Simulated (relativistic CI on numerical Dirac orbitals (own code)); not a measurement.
## Calculated levels, U³⁴⁺

Method of calculation: Dirac-Coulomb-Breit CI, orbitals from a KLI potential per configuration, QED by a radiative potential, unscaled Slater integrals (own radial code, finite nucleus).

Configurations in the expansion (outside the closed core [Ar] 3d10): 4s2 4p6 4d10 4f12, 4s2 4p6 4d10 4f11 5s, 4s2 4p6 4d9 4f13, 4s2 4p6 4d10 4f10 5s2, 4s2 4p6 4d10 4f11 5p, 4s2 4p6 4d8 4f14, 4s2 4p6 4d10 4f10 5s 5p, 4s2 4p5 4d10 4f13, 4s2 4p6 4d9 4f12 5s, 4s2 4p6 4d10 4f11 5f, 4s 4p6 4d10 4f13, 4s2 4p4 4d10 4f14, 4s2 4p6 4d8 4f13 5s, 4s2 4p6 4d10 4f11 6p, 4p6 4d10 4f14, 4s 4p6 4d9 4f14. Levels of other configurations are missing.

The lowest level is 4s2 4p6 4d10 4f12 3H_6, with 96 % of that term; Hund's rules for 4s2 4p6 4d10 4f12 give 3H with J = 6, in agreement.

```
No.         Configuration  Term  J  E (cm⁻¹)    %  Next component (%)  Landé g
  1     4s2 4p6 4d10 4f12    3H  6         0   96                4 1I    1.154
  2     4s2 4p6 4d10 4f12    3F  4     12557   60               36 1G    1.137
  3     4s2 4p6 4d10 4f12    1D  2     56177   52               27 3F    1.010
  4     4s2 4p6 4d10 4f12    3H  5     88636  100                        1.028
  5     4s2 4p6 4d10 4f12    3F  4    103153   36               35 1G    1.025
  6     4s2 4p6 4d10 4f12    3F  3    107298  100                        1.078
  7     4s2 4p6 4d10 4f12    3P  0    126369   69               31 1S         
  8     4s2 4p6 4d10 4f12    3P  2    147467   57               43 3F    1.138
  9     4s2 4p6 4d10 4f12    1I  6    162282   96                4 3H    1.002
 10     4s2 4p6 4d10 4f12    3P  1    175714  100                        1.496
 11     4s2 4p6 4d10 4f12    3H  4    189332   66               29 1G    0.872
 12     4s2 4p6 4d10 4f12    1D  2    231506   48               30 3F    1.003
 13     4s2 4p6 4d10 4f12    1S  0    330006   69               31 3P         
 14  4s2 4p6 4d10 4f11 5s   5I°  8   1506231   85              14 3K°    1.226
 15  4s2 4p6 4d10 4f11 5s   3I°  7   1523668   56              27 5I°    1.124
 16  4s2 4p6 4d10 4f11 5s   3G°  5   1545641   43              40 5F°    1.243
 17  4s2 4p6 4d10 4f11 5s   3G°  4   1554913   24              23 3F°    1.039
 18  4s2 4p6 4d10 4f11 5s   3H°  6   1557300   51              35 5G°    1.205
 19  4s2 4p6 4d10 4f11 5s   3H°  5   1567106   28              27 1H°    1.046
 20  4s2 4p6 4d10 4f11 5s   3P°  2   1570237   38              23 5S°    1.453
 21  4s2 4p6 4d10 4f11 5s   3D°  1   1575534   40              22 1P°    0.910
 22  4s2 4p6 4d10 4f11 5s   5I°  7   1597155   67              28 3I°    1.155
 23  4s2 4p6 4d10 4f11 5s   5I°  6   1603351   54              38 3I°    1.045
 24  4s2 4p6 4d10 4f11 5s   3D°  3   1607172   57              21 5F°    1.296
 25  4s2 4p6 4d10 4f11 5s   3D°  2   1612848   31              28 1D°    1.021
 26  4s2 4p6 4d10 4f11 5s   5F°  4   1624401   36              32 3F°    1.267
 27  4s2 4p6 4d10 4f11 5s   5F°  5   1630502   35              20 3H°    1.130
 28  4s2 4p6 4d10 4f11 5s   3H°  4   1631405   28              24 5I°    0.957
 29  4s2 4p6 4d10 4f11 5s   3F°  3   1633393   27              20 1F°    1.040
 30  4s2 4p6 4d10 4f11 5s   5G°  6   1637997   44              25 3I°    1.190
```

Energies count from the lowest computed level; ° marks odd parity.

The mean weight of the leading LS term, summed over parents, in these 30 levels is 56 %, and that of the leading jj configuration (from the same eigenvectors) 93 %, so the LS labels are nominal.

At this charge energies of transitions that change n are usually good to better than 1 %, and those within a shell (Δn = 0) to a few per cent. Terms inside the open d or f shell come out too wide with unscaled integrals, by 10 to 20 % near the neutral atom and by less at high charge.

LS names give the leading component of a level, which can be under half, so a name can repeat, a term be missing and a line seem to break the LS rules.

Timing: the calculation behind this took 2.4 s on one thread (processor not recorded).
